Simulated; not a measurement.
Ti₄C₄, relaxed as a singlet with RKS PBE0-D4/def2-SVP, starting from the GFN2-xTB geometry. Force threshold 0.03 eV/Å.

The relaxation made no stability test and no search for a lower SCF solution. No other spin state of charge 0 was run. Another isomer (triplet) lies 5.22 eV lower at PBE0-D4/def2-TZVP; other spin states weren't run for this one.

Start:

```xyz
8

Ti   -1.4490   -0.2188   -2.6501
Ti    0.9907   -0.9873   -0.8162
Ti   -1.4853    1.3909   -0.0150
Ti    0.6118    1.7918   -2.2383
C     0.8581   -1.0574    2.0310
C     1.0595    0.0951    1.1809
C    -0.3536    0.1899    1.4162
C    -0.2322   -1.2042    1.0915
```

```
step  energy (eV)  largest force component (eV/Å)  SCF passes
   1  -96548.2356                           3.921         125
   2  -96550.4237                           2.921          78
   3  -96552.0849                           1.867          85
   4  -96552.4951                           0.973         101
   5  -96552.7101                           0.661          67
   6  -96552.7904                           0.488          59
   7  -96552.8185                           0.576          58
   8  -96552.9045                           0.458          64
   9  -96553.0862                           0.572          61
  10  -96553.2973                           0.899          61
  11  -96553.5840                           0.976          61
  13  -96554.0097                           1.429          65
  15  -96554.3178                           0.369          59
  17  -96554.3721                           0.310          57
  19  -96554.4530                           0.800          60
  21  -96554.5146                           0.414          59
  23  -96554.6742                           0.709          60
  25  -96554.8861                           0.927          61
  27  -96554.9575                           0.330          54
  29  -96554.9674                           0.104          51
  31  -96554.9683                           0.034          49
  32  -96554.9683                           0.030          35
```

Force components are those of the run's own axes.

End:

```
atom    x (Å)    y (Å)    z (Å)
 Ti1  -1.0012   0.6058  -2.5154
 Ti2   0.2971  -1.1708  -0.8582
 Ti3  -1.6821   0.0264  -0.0979
 Ti4   0.5647   1.4206  -1.1080
  C5   0.7433  -0.0543   1.9948
  C6   1.2205  -0.6571   0.7667
  C7   0.2040   0.5777   0.6506
  C8  -0.3463  -0.7484   1.1675
```

Bonds formed: Ti3–C8, Ti4–C7 (atoms count from 1).

No frequencies were taken in this run, so the end may be a saddle point.

It took 6.4 min on 4 threads of Arm Neoverse V1 on a shared host, peak host memory 0.76 GiB.
